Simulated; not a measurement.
Program: an electronic-structure code. Geometries: PBE0-D4/def2-TZVP. ΔE: electronic, gas phase. CCSD(T)/CBS adds triple-zeta CCSD(T) − MP2 to the extrapolated MP2 energy (def2 sets, frozen cores). This one scheme is used for every species. Functionals use def2-TZVPP. One conformer a species, not always the lowest.

`[BH2][Al]([CH3])[CH2]C` + CH₃OH → `BC` + `C[CH2][Al]([CH3])[OH]`  (formal exchange of groups at a B–Al bond)

Is it downhill or uphill in electronic energy at CCSD(T)/CBS, and by how much? (An estimate is asked.)

Computed: Downhill: ΔE = -67.7 kcal/mol.

What do these levels give: PBE-D4, B2PLYP, PBE, SCS-MP2/def2-TZVPP, CCSD(T)/def2-TZVPP, SCS-MP2/def2-QZVPP? (An estimate is asked.)

Computed: PBE-D4 -64.5, B2PLYP -68.9, PBE -64.4, SCS-MP2/def2-TZVPP -68.9, CCSD(T)/def2-TZVPP -67.1, SCS-MP2/def2-QZVPP -69.4 kcal/mol.

Largest T1 diagnostic among the species: 0.011.

From PBE to PBE0 (25 % exact exchange), in def2-TZVPP and without D4, ΔE moves by −0.8 kcal/mol. In def2-TZVPP, CCSD(T) changes the Hartree–Fock value by −0.8 kcal/mol (the triples alone add −0.1 kcal/mol) and MP2 changes it by −4.8 kcal/mol.

Wall times of runs on species here (6 to 15 atoms): PBE-D4/def2-TZVPP single point (4 runs), 1.4 to 3.3 s each; CCSD(T)/def2-TZVPP single point (4 runs), 6.5 s to 16 min each. They ran on 2 to 4 threads of Arm Neoverse V1 (where recorded). Some hosts were shared, and the program was a development build.
